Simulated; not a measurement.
Results of a calculation; reference values are marked as such.
Am57+, configuration [Kr] 4d2.

Code: a radial shooting solver on a logarithmic mesh with Libxc functionals. Model: scalar-relativistic Kohn-Sham, r2SCAN, spin-polarised, spherical densities, finite nucleus; open shells are filled with parallel spins first (spin-orbit coupling, left out, can overturn this in heavy ions); meta-GGA in the generalised Kohn-Sham scheme; Fermi nuclear charge, rms radius 5.9048 fm.

Energy parts (eV):
part                       energy
total                  -756970.43
kinetic                 914119.98
electron-nucleus      -1798560.84
Hartree                 137519.23
exchange-correlation    -10048.81

Orbitals (lengths in bohr, moments of r in powers of bohr; r(90%) holds 90 % of the orbital's charge):
orbital  occ.  eigenvalue (eV)      <r>       <r^4>  <1/r>  r(90%)
1s up       1        -128748.1  0.01301   1.651e-07  130.0  0.0242
1s down     1        -128748.1  0.01301   1.651e-07  130.0  0.0242
2s up       1        -27003.25  0.05454  0.00002213  30.71  0.0853
2s down     1        -26998.32  0.05454  0.00002213  30.72  0.0853
2p up       3        -22758.06  0.05126  0.00002077  25.19  0.0839
2p down     3        -22753.88  0.05125  0.00002077  25.19  0.0839
3s up       1        -9170.600   0.1392   0.0007366  11.45   0.204
3s down     1        -9169.157   0.1391   0.0007356  11.45   0.204
3p up       3        -7986.090   0.1434   0.0008795  9.916   0.214
3p down     3        -7984.248   0.1433   0.0008777  9.916   0.214
3d up       5        -7037.046   0.1302   0.0006619  9.150   0.200
3d down     5        -7033.315   0.1302   0.0006610  9.149   0.200
4s up       1        -4308.099   0.2795     0.01071  5.482   0.395
4s down     1        -4296.226   0.2796     0.01073  5.480   0.396
4p up       3        -3872.494   0.2935     0.01334  4.912   0.418
4p down     3        -3860.837   0.2936     0.01337  4.908   0.419
4d up       2        -3491.732   0.2910     0.01360  4.567   0.423
4d down     0        -3479.880   0.2910     0.01362  4.567   0.423

The highest occupied level is 4d up at -3491.7 eV. Summed over all electrons, <r^2> = 1.366 bohr^2, which gives a Langevin (diamagnetic) susceptibility term of -1.08 x 10^-6 cm^3/mol. For comparison, the ionisation energy in NIST's Atomic Spectra Database is 3563 eV (theoretical). In exact Kohn-Sham theory the highest level is minus the ionisation energy; the functional's error, spin-orbit coupling or QED terms that a run lacks, the filling of open shells and the uncertainty of a tabulated value can all part the two.

Timing: the run behind this took 0.17 s of wall time on one thread (processor not recorded).
